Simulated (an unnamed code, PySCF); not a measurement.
bromotrifluoromethane (CBrF3), SMILES FC(F)(F)Br. Atoms are numbered in the order given.

```xyz
5

F     -1.0784    -0.6226    -1.2734
C      0.0000     0.0000    -0.8201
F      0.0000     1.2452    -1.2734
F      1.0784    -0.6226    -1.2734
Br     0.0000     0.0000     1.1291
```

Geometry: B3LYP-D3(BJ)/def2-SVP.

Two levels are set side by side: PBE-D3(BJ)/def2-SVP (unnamed code) and B3LYP-D3(BJ)/def2-SVP (unnamed code). Each level has its own optimised geometry; the coordinates shown are those of the second. Frequencies come from the Hessian of PySCF at each geometry. Differences are taken from unrounded values.

```tsv
quantity	B3LYP-D3(BJ)
mean bond length (Å)	1.481
bond F1–C2 (Å)	1.325
bond C2–F3 (Å)	1.325
bond C2–F4 (Å)	1.325
bond C2–Br5 (Å)	1.949
highest harmonic wavenumber (cm⁻¹)	1253
mean harmonic wavenumber (cm⁻¹)	713
zero-point energy (kcal/mol)	9.17
```

**Question.** What does PBE-D3(BJ) give, and how far is it from B3LYP-D3(BJ)? (The exact figures need the calculation; the answer reports its results.)

**Answer.** 
```
quantity                            PBE-D3(BJ)  PBE-D3(BJ) minus B3LYP-D3(BJ)
----------------------------------  ----------  -----------------------------
mean bond length (Å)                     1.490                          0.009
bond F1–C2 (Å)                           1.334                          0.009
bond C2–F3 (Å)                           1.334                          0.009
bond C2–F4 (Å)                           1.334                          0.009
bond C2–Br5 (Å)                          1.958                          0.009
highest harmonic wavenumber (cm⁻¹)        1211                            -42
mean harmonic wavenumber (cm⁻¹)            688                            -25
zero-point energy (kcal/mol)              8.85                          -0.32
```

Exact exchange shortens and stiffens bonds; PBE has none. Differences between two approximate levels are no errors against the true value.
